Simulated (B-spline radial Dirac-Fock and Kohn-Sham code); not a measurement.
## No⁺: non-radiative channels of the 3s vacancy

System: nobelium as No⁺, configuration [Rn] 5f14 6d1 (an excited configuration).

The computed values come from a B-spline atomic structure program: independent-particle radiative and Coulomb Auger rates from relativistic LDA hole-state orbitals, with Dirac-Fock energies. Kinetic energies are configuration averages from the vacuum level; the two-hole energies are estimated from single-hole states.

```
transition  kinetic energy (eV)  width (meV)  share (%)
   M1-M2O2                 5.68          380        1.8
   M1-M3N2                14.22         1020        4.8
   M1-M2O3                116.6          412        1.9
   M1-M2O5                264.5          301        1.4
   M1-M3N3                444.4          531        2.5
   M1-M4N1                487.3          562        2.6
   M1-M5N1                773.4          746        3.5
   M1-M3N5                842.0          555        2.6
   M1-M3N6               1267.9         4280       19.9
   M1-M3N7               1290.1         5020       23.4
   M1-M5N3               1409.4          275        1.3
   M1-M5N5               1808.9          310        1.4
   M1-M3O6               1939.7          393        1.8
   M1-M3O7               1942.3          442        2.1
   M1-M5N6               2234.3          271        1.3
   M1-M5N7               2257.6          380        1.8
```

Coster-Kronig rates are the weakest part of this model and often come out 1.5 to 2.5 times too large. The listed channels hold 74 % of the non-radiative rate. Summed by principal shells, of 21.5 eV in all: MMN 72.4 %, MMO 17.1 %, MNN 6.3 %, MNO 2.1 %, MMP 1.6 %.
